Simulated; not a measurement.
All-electron atom: Pt2+ in [Xe] 4f14 5d8.

Method: scalar-relativistic Kohn-Sham, LDA (Slater exchange, VWN5 correlation), spin-unpolarised, spherical densities, finite nucleus; Fermi nuclear charge, rms radius 5.427 fm; computed with a radial shooting solver on a logarithmic mesh with Libxc functionals.

Energy parts (hartree):
total: -18398.3544
kinetic: 20503.2098
electron-nucleus: -45660.5314
Hartree: 7102.2416
exchange-correlation: -343.2743

Orbitals (lengths in bohr, moments of r in powers of bohr; <r^-3> diverges for s and p1/2; r(max) is where P^2 peaks):
orbital  occ.  eigenvalue (hartree)   <r^-3>   r(max)
1s          2             -2879.468        -  0.01063
2s          2             -506.5770        -  0.06128
2p          6             -439.4629    24220  0.05060
3s          2             -119.5737        -   0.1728
3p          6             -100.0192     5510   0.1718
3d         10             -78.73073    689.9   0.1398
4s          2             -26.27761        -   0.3900
4p          6             -19.85930     1320   0.4101
4d         10             -12.05006    143.8   0.4182
4f         14              -3.36660    27.17   0.3843
5s          2              -4.52531        -   0.8679
5p          6              -2.83588    219.7   0.9757
5d          8              -0.96211    13.07    1.246
5f          0              -0.14914  0.03135    5.525
6s          0              -0.82772        -    2.189
6p          0              -0.53461    22.84    2.735
6d          0              -0.24893    1.258    4.400

The highest occupied level is 5d at -26.180 eV. The electron density at the nucleus is 2.107e+06 e/bohr^3 (large components only). Summed over all electrons, <r^2> = 42.47 bohr^2, which gives a Langevin (diamagnetic) susceptibility term of -33.6 x 10^-6 cm^3/mol. The density falls to 0.001 e/bohr^3 at r = 3.56 bohr. For comparison, the ionisation energy in NIST's Atomic Spectra Database is 29 eV (theoretical). In exact Kohn-Sham theory the highest level is minus the ionisation energy, but local and semilocal functionals leave it too shallow, through self-interaction and a potential that decays too fast; potentials with the right tail come closer.

Beside tabulated values, note that spin-unpolarised runs miss the spin-polarisation part of the exchange energy of open shells.

Time and hardware: the run behind this took 0.12 s (wall time) on one thread (processor not recorded).
